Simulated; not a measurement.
Reactions of CH8O2Si2 (`OC([SiH3])O[SiH3]`).

Program: an electronic-structure code. Geometries: PBE0-D4/def2-TZVP. ΔE: electronic, gas phase. CCSD(T)/CBS is the MP2 limit (def2-TZVPP, def2-QZVPP) plus CCSD(T) − MP2 in def2-TZVPP, frozen cores. This one scheme is used for every species. Elements past krypton have def2 core potentials. For Cd, In outer-core shells are correlated without core-valence functions, which leaves a few kJ/mol of doubt a bond. One conformer a species, not always the lowest.

| reaction | CCSD/CBS(def2) (kcal/mol) |
| --- | --- |
| `OC([SiH3])O[SiH3]` + `OB(O[SiH3])O[SiH3]` → `[SiH3]OB(O[SiH3])O[SiH3]` + `OCO[SiH3]` | -30.5 |
| `OC([SiH3])O[SiH3]` + H₂S → `[SiH3]OC([SiH3])S` + H₂O | -6.0 |
| `OC([SiH3])O[SiH3]` + `[OH][Cd][O][SiH3]` → `[SiH3][O][Cd][O][SiH3]` + `OC(O)[SiH3]` | -5.4 |
| `OC([SiH3])O[SiH3]` + `[F][InH2]` → `[F][InH][SiH3]` + `OCO[SiH3]` | -14.0 |
| `OC([SiH3])O[SiH3]` + `C[SiH](N)N` → `C[Si](N)(N)[SiH3]` + `OC(O)[SiH3]` | 22.6 |
| `OC([SiH3])O[SiH3]` → `OC(O)[SiH3]` + `[SiH2]` | 75.6 |
| `OC([SiH3])O[SiH3]` → `OCO[SiH3]` + `[SiH2]` | 49.9 |
| `OC([SiH3])O[SiH3]` + H₂O → `OC(O)O[SiH3]` + SiH₄ | -0.8 |
| `OC([SiH3])O[SiH3]` → `CO[SiH](O)[SiH3]` | -43.7 |
| `OC([SiH3])O[SiH3]` + HCl → `OC([SiH3])Cl` + silanol | -3.0 |

Q: Give the CCSD(T)/CBS values in the same order. (Estimate.)

A: The calculation gave: -29.5, -6.8, -5.0, -13.5, 21.8, 76.4, 51.5, -0.3, -43.3, -3.2 kcal/mol.

Largest T1 diagnostic: 0.016, for `[F][InH2]`.

Wall-clock times of runs on species here (2 to 16 atoms): PBE0-D4/def2-TZVPP single point (21 runs), 0.2 to 4.8 s each on 2 to 4 threads, plus one NVIDIA H100 GPU for 4 of the runs; PBE0-D4/def2-TZVP vibrational analysis (16 runs), 0.8 s to 4.1 min each on 2 to 4 threads, plus one NVIDIA H100 GPU for 2 of the runs. They ran on various AMD EPYC, Arm Neoverse and Intel Xeon processors (where recorded). Some hosts and some GPUs were shared, and the program was a development build.
